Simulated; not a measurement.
Reactions of `O=C[SiH2][SnH2][OH]`.

Isolated molecules relaxed with PBE0-D4/def2-TZVP; ΔE leaves out vibrations. CCSD(T)/CBS is the MP2 limit (def2-TZVPP, def2-QZVPP) plus CCSD(T) − MP2 in def2-TZVPP, frozen cores. This one scheme is used for every species. Functionals use def2-TZVPP. B3LYP here is the variant with VWN-RPA as its local correlation; programs differ in this. Elements past krypton have def2 core potentials. For Br, Sn outer-core shells are correlated without core-valence functions, which leaves a few kJ/mol of doubt a bond. Scalar relativity is left out up to krypton. One conformer a species, not always the lowest.

| reaction | MP2/CBS(def2) (kJ/mol) | CCSD/CBS(def2) (kJ/mol) | B3LYP-D4 (kJ/mol) | ωB97X-V (kJ/mol) | CCSD(T)/CBS(def2) (kJ/mol) |
| --- | --- | --- | --- | --- | --- |
| `O=C[SiH2][SnH2][OH]` + `[SiH3]NCS` → `[OH][SnH2][NH][SiH3]` + `O=C[SiH2]CS` | -70 | -62 | -48 | -55 | -62 |
| `O=C[SiH2][SnH2][OH]` → `O[C@H]1[SiH2][Sn@H]1[OH]` | 75 | 94 | 104 | 104 | 88 |
| `O=C[SiH2][SnH2][OH]` + `O[SiH2][SiH2][SiH3]` → `O[SiH2][SnH2][OH]` + `O=C[SiH2][SiH2][SiH3]` | 6 | 7 | 6 | 7 | 7 |
| `O=C[SiH2][SnH2][OH]` + CH₃NH₂ → `CN[SiH2]C=O` + `[OH][SnH3]` | -18 | -18 | -18 | -21 | -15 |
| `O=C[SiH2][SnH2][OH]` + HCl → `O=C[SiH2]Cl` + `[OH][SnH3]` | -61 | -59 | -56 | -62 | -56 |
| `O=C[SiH2][SnH2][OH]` + NH₃ → `N[SiH2]C=O` + `[OH][SnH3]` | -14 | -16 | -14 | -19 | -11 |
| `O=C[SiH2][SnH2][OH]` + Br₂ → `O=C[SiH2]Br` + `[OH][SnH2][Br]` | -286 | -273 | -250 | -264 | -268 |
| `O=C[SiH2][SnH2][OH]` + `CCO` → `O[CH2][SnH2][OH]` + `C[SiH2]C=O` | 23 | 26 | 30 | 28 | 27 |
| `O=C[SiH2][SnH2][OH]` + `N[SiH2]N` → `N[SiH2][SiH2]C=O` + `[NH2][SnH2][OH]` | 107 | 104 | 104 | 100 | 103 |
| `O=C[SiH2][SnH2][OH]` + `O[SiH3]` → `O=C[SiH2]O[SiH3]` + `[OH][SnH3]` | -77 | -81 | -79 | -81 | -76 |

Largest T1 diagnostic: 0.016, for `O=C[SiH2][SiH2][SiH3]`.

Wall times of runs on species here (2 to 13 atoms): PBE0-D4/def2-TZVPP single point (26 runs), 0.2 to 6 s each on 2 to 4 threads; wB97X-V/def2-TZVPP single point (26 runs), 0.6 to 13 s each on 2 to 4 threads; PBE0-D4/def2-TZVP relaxation (26 runs), 0.65 s to 2.3 min each on 2 to 4 threads; CCSD(T)/def2-TZVPP single point (26 runs), 0.25 s to 6.8 min each on 2 to 4 threads, plus one NVIDIA H100 GPU for one of the runs. They ran on various AMD EPYC and Arm Neoverse processors (where recorded). Some hosts and some GPUs were shared, so the times are rough. The program was a development build.
